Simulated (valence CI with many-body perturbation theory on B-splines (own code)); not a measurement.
**E1 transitions of Fr⁷²⁺**

Computed by relativistic CI+MBPT: five valence electrons over a frozen Dirac-Fock core [Ne], radial functions for each j: 9 s, 9 p, 8 d, 6 f, 3 g, 1 h, with the one-electron correlation potential Σ1, the two-electron term Σ2, the three-electron term Σ3, Breit, model QED; selected CI, second order for the rest (own B-spline code, finite nucleus).

No measured spectrum was set against this ion. As an estimate, large intervals hold to a few tenths of a per cent, small ones and those within an open d or f shell to about a per cent. Among the levels kept, up to 620 cm⁻¹ of a level comes from second order outside the variational space, and about a tenth of that is noise between levels of different J, which matters for small intervals.

Lines 51 to 100 of 209 in falling wavelength, among levels below 1597.2 eV, chosen from the strongest by gf and those to the six lowest levels. Wavelengths and rates use the calculated energies. Electric multipoles are in the length gauge, E1 and E2 with the static RPA response of the core. Weak lines are less certain than strong ones. Lines between different terms over intervals too small for the method are left out, as are lines whose strength nearly cancels. The highest levels of a list are the least certain.

Levels are named by their leading jj configuration (3d3/2^4 stands for four electrons in 3d with j = 3/2), which in mixed levels can hold well under half, so a name can repeat and another be missing. Letters in brackets count levels of one name in rising energy.

```csv
λ vac (Å),Upper,Lower,A (s⁻¹),log gf,Branch %
48.03,(3s 3p1/2^2 3p3/2 3d3/2) J=3/2 [b],(3s^2 3p1/2 3p3/2 3d3/2) J=1/2 [a],1.79e+10,-1.61,0.8
47.54,(3s 3p1/2^2 3p3/2^2) J=3/2,(3s^2 3p1/2 3p3/2^2) J=3/2,2.68e+10,-1.44,1.0
47.51,(3s^2 3p1/2 3d3/2 3d5/2) J=7/2 [a],(3s^2 3p1/2 3p3/2 3d5/2) J=5/2 [b],4.97e+09,-1.87,0.5
47.46,(3s 3p1/2^2 3p3/2 3d5/2) J=7/2 [b],(3s^2 3p1/2 3p3/2 3d5/2) J=9/2,6.08e+10,-0.78,1.4
47.39,(3s 3p1/2^2 3d3/2^2) J=5/2,(3s 3p1/2^2 3p3/2 3d3/2) J=5/2 [b],1.38e+10,-1.55,10.9
47.20,(3s^2 3p1/2 3d3/2 3d5/2) J=5/2 [a],(3s^2 3p1/2 3p3/2 3d5/2) J=7/2 [b],1.84e+10,-1.43,1.3
47.17,(3s 3p1/2^2 3p3/2 3d3/2) J=3/2 [b],(3s^2 3p1/2 3p3/2 3d3/2) J=5/2 [a],3.97e+10,-1.28,1.8
46.74,(3s^2 3p1/2 3p3/2 3d3/2) J=5/2 [a],(3s^2 3p1/2 3p3/2^2) J=5/2,1.21e+10,-1.62,78.6
46.56,(3s 3p1/2^2 3p3/2 3d3/2) J=5/2 [b],(3s^2 3p1/2 3p3/2 3d3/2) J=3/2 [a],9.45e+09,-1.73,0.3
46.53,(3s 3p1/2^2 3p3/2^2) J=1/2,(3s^2 3p1/2 3p3/2^2) J=3/2,5.06e+08,-3.48,0.0
45.73,(3s 3p1/2^2 3d3/2^2) J=5/2,(3s 3p1/2^2 3p3/2 3d3/2) J=3/2 [b],3.14e+10,-1.23,24.7
45.70,(3s^2 3p1/2 3p3/2 3d3/2) J=3/2 [a],(3s^2 3p1/2 3p3/2^2) J=5/2,3.82e+10,-1.32,3.0
45.26,(3s^2 3p1/2 3d3/2 3d5/2) J=9/2,(3s^2 3p1/2 3p3/2 3d5/2) J=7/2 [b],4.91e+09,-1.82,0.7
45.21,(3s 3p1/2^2 3p3/2 3d3/2) J=1/2 [b],(3s^2 3p1/2 3p3/2 3d3/2) J=3/2 [a],8.85e+10,-1.27,1.8
45.01,(3s 3p1/2^2 3p3/2 3d3/2) J=3/2 [b],(3s 3p1/2^2 3p3/2^2) J=1/2,8.60e+09,-1.98,0.4
44.99,(3s 3p1/2^2 3p3/2 3d5/2) J=3/2 [b],(3s^2 3p1/2 3p3/2 3d5/2) J=5/2 [a],1.94e+10,-1.63,0.6
44.89,(3s 3p1/2^2 3p3/2 3d5/2) J=5/2 [b],(3s^2 3p1/2 3p3/2 3d5/2) J=3/2 [a],1.23e+10,-1.65,0.5
44.83,(3s 3p1/2^2 3p3/2 3d5/2) J=7/2 [b],(3s^2 3p1/2 3p3/2 3d5/2) J=7/2 [a],2.93e+10,-1.15,0.7
44.46,(3s 3p1/2^2 3p3/2 3d3/2) J=5/2 [a],(3s 3p1/2^2 3p3/2^2) J=5/2,7.75e+09,-1.86,9.2
44.43,(3s^2 3p1/2 3p3/2 3d3/2) J=5/2 [a],(3s^2 3p1/2 3p3/2^2) J=3/2,2.80e+08,-3.30,1.8
44.29,(3s^2 3p1/2 3p3/2 3d3/2) J=7/2,(3s^2 3p1/2 3p3/2^2) J=5/2,3.25e+09,-2.12,96.9
44.10,(3s 3p1/2^2 3p3/2 3d3/2) J=3/2 [b],(3s 3p1/2^2 3p3/2^2) J=3/2,2.00e+10,-1.63,0.9
44.09,(3s 3p1/2^2 3p3/2 3d3/2) J=3/2 [a],(3s 3p1/2^2 3p3/2^2) J=5/2,2.60e+10,-1.52,8.7
43.94,(3s^2 3p1/2 3d3/2 3d5/2) J=7/2 [a],(3s^2 3p1/2 3p3/2 3d5/2) J=5/2 [a],5.01e+09,-1.94,0.5
43.78,(3s^2 3p1/2^2 3d3/2) J=3/2,(3s^2 3p1/2^2 3p3/2) J=3/2,1.94e+10,-1.65,100.0
43.69,(3s^2 3p1/2 3p3/2 3d3/2) J=1/2 [a],(3s^2 3p1/2 3p3/2^2) J=3/2,8.62e+09,-2.31,41.2
43.49,(3s^2 3p1/2 3p3/2 3d3/2) J=3/2 [a],(3s^2 3p1/2 3p3/2^2) J=3/2,3.20e+08,-3.44,0.0
43.00,(3s^2 3p1/2 3d3/2^2) J=1/2,(3s^2 3p1/2 3p3/2 3d3/2) J=1/2 [b],2.71e+10,-1.82,0.2
42.75,(3s^2 3p1/2 3d3/2^2) J=5/2,(3s^2 3p1/2 3p3/2 3d3/2) J=7/2,8.82e+09,-1.84,0.1
42.65,(3s 3p1/2^2 3d3/2^2) J=3/2,(3s 3p1/2^2 3p3/2 3d3/2) J=3/2 [a],2.34e+10,-1.59,19.3
42.46,(3s 3p1/2^2 3d3/2^2) J=5/2,(3s 3p1/2^2 3p3/2 3d3/2) J=7/2,1.61e+10,-1.58,12.7
42.36,(3s 3p1/2^2 3p3/2 3d3/2) J=7/2,(3s 3p1/2^2 3p3/2^2) J=5/2,8.78e+09,-1.72,9.2
42.34,(3s^2 3p1/2 3p3/2^2) J=3/2,(3s^2 3p1/2^2 3d5/2) J=5/2,1.21e+07,-4.88,0.3
40.73,(3s^2 3p1/2 3d3/2 3d5/2) J=9/2,(3s^2 3p1/2 3p3/2 3d5/2) J=9/2,2.44e+10,-1.22,3.6
40.69,(3s^2 3p1/2 3d3/2^2) J=5/2,(3s^2 3p1/2 3p3/2 3d3/2) J=5/2 [a],1.23e+10,-1.74,0.1
40.54,(3s 3p1/2^2 3d3/2^2) J=5/2,(3s 3p1/2^2 3p3/2 3d3/2) J=5/2 [a],1.47e+10,-1.66,11.5
40.43,(3s^2 3p1/2 3p3/2^2) J=5/2,(3s^2 3p1/2^2 3d5/2) J=5/2,7.73e+07,-3.94,3.1
40.13,(3s^2 3p1/2 3d3/2^2) J=3/2,(3s^2 3p1/2 3p3/2 3d3/2) J=5/2 [b],1.66e+10,-1.80,0.1
39.48,(3s^2 3p1/2 3p3/2 3d3/2) J=1/2 [b],(3s^2 3p1/2 3p3/2^2) J=1/2,2.32e+09,-2.96,0.0
39.10,(3s^2 3p1/2 3p3/2 3d3/2) J=3/2 [b],(3s^2 3p1/2 3p3/2^2) J=1/2,2.30e+09,-2.68,0.0
38.98,(3s^2 3p1/2 3p3/2 3d3/2) J=5/2 [b],(3s^2 3p1/2 3p3/2^2) J=5/2,4.89e+09,-2.17,0.0
37.36,(3s^2 3p1/2 3p3/2 3d3/2) J=5/2 [b],(3s^2 3p1/2 3p3/2^2) J=3/2,7.27e+08,-3.04,0.0
36.87,(3s^2 3p1/2 3p3/2 3d3/2) J=3/2 [b],(3s^2 3p1/2 3p3/2^2) J=5/2,5.68e+09,-2.33,0.0
35.72,(3s^2 3p1/2 3p3/2 3d3/2) J=1/2 [b],(3s^2 3p1/2 3p3/2^2) J=3/2,1.36e+10,-2.28,0.1
35.41,(3s^2 3p1/2 3p3/2 3d3/2) J=3/2 [b],(3s^2 3p1/2 3p3/2^2) J=3/2,5.37e+08,-3.39,0.0
33.74,(3s^2 3p1/2 3d3/2 3d5/2) J=7/2 [b],(3s^2 3p1/2 3p3/2 3d5/2) J=7/2 [a],7.95e+09,-1.96,0.0
32.90,(3s 3p1/2^2 3p3/2 3d5/2) J=7/2 [a],(3s^2 3p1/2 3p3/2 3d3/2) J=5/2 [b],9.58e+09,-1.91,1.1
31.31,(3s 3p1/2^2 3p3/2 3d5/2) J=7/2 [b],(3s^2 3p1/2 3p3/2 3d3/2) J=5/2 [b],1.57e+10,-1.73,0.4
28.49,(3s^2 3p1/2 3p3/2 3d5/2) J=3/2 [a],(3s^2 3p1/2 3p3/2^2) J=1/2,4.49e+09,-2.66,0.9
28.34,(3s^2 3p1/2 3p3/2 3d5/2) J=7/2 [a],(3s^2 3p1/2 3p3/2^2) J=5/2,2.26e+09,-2.66,48.2
```

Q: How does gf follow from A for the line at 42.75 Å?

A: gf = 1.4992 × (2J+1)_upper × A / σ², with σ = 2339008 cm⁻¹ and 2J+1 = 6: gf = 0.0145.

The calculation behind this took 2.7 min of wall time on one thread of Arm Neoverse V2. The host was shared, so the time is rough.
